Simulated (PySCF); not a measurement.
31P chemical shifts

[PySCF 2.14: coordinates at the GFN2-xTB level; σ from GIAO-PBE0/pcSseg-1; gas phase; relativity neglected; one averaged value for each set of equivalent atoms; one conformer]

Shieldings were converted by a linear fit to measured shifts: 31P (scatter 18.1 ppm rms vs H3PO4, solution or neat liquid). A few per cent of atoms miss by over 2 rms, more outside the fitted compound classes.

(1) Give the 31P shifts of `CSc1[nH]ncp1`, `Cc1cpccc1C=O`, `C#Cc1pc(C)oc1C`.

(2) Order these by 31P shift, lowest first.
A. CC/C=C/CO[SiH2]P
B. Cc1cccpc1C=O
C. C[SiH2]P1CCOCC1
D. [SiH3][C@H]1C=C[P@H](=S)C=C1
E. CSc1[nH]ncp1
F. C[P@@]1(=O)CCC[C@@H]1[SiH3]

Results:

(1) 
| compound | environment | δ (ppm) |
| --- | --- | --- |
| CSc1[nH]ncp1 | phosphorus bonded to 2 C, in a 5-membered ring | 76.7 |
| Cc1cpccc1C=O | phosphorus bonded to 2 C, in a 6-membered ring | 237.3 |
| C#Cc1pc(C)oc1C | phosphorus bonded to 2 C, in a 5-membered ring | 126.4 |

(2) A (-242.0 ppm, phosphorus bonded to Si, 2 H), C (-114.6 ppm, phosphorus bonded to 2 C, Si, in a 6-membered ring), D (-30.0 ppm, phosphorus bonded to 2 C, S, H, in a 6-membered ring), F (39.1 ppm, phosphorus bonded to 3 C, O, in a 5-membered ring), E (76.7 ppm, phosphorus bonded to 2 C, in a 5-membered ring), B (250.0 ppm, phosphorus bonded to 2 C, in a 6-membered ring).

Run times: 9 timed runs behind this (PBE0/pcSseg-1 NMR shielding; inputs of 12 to 21 atoms) took 10 s to 2 min of wall time each (median 46 s), on one thread of various AMD EPYC, Arm Neoverse and Intel Xeon processors (where recorded). Some hosts were shared with other jobs.
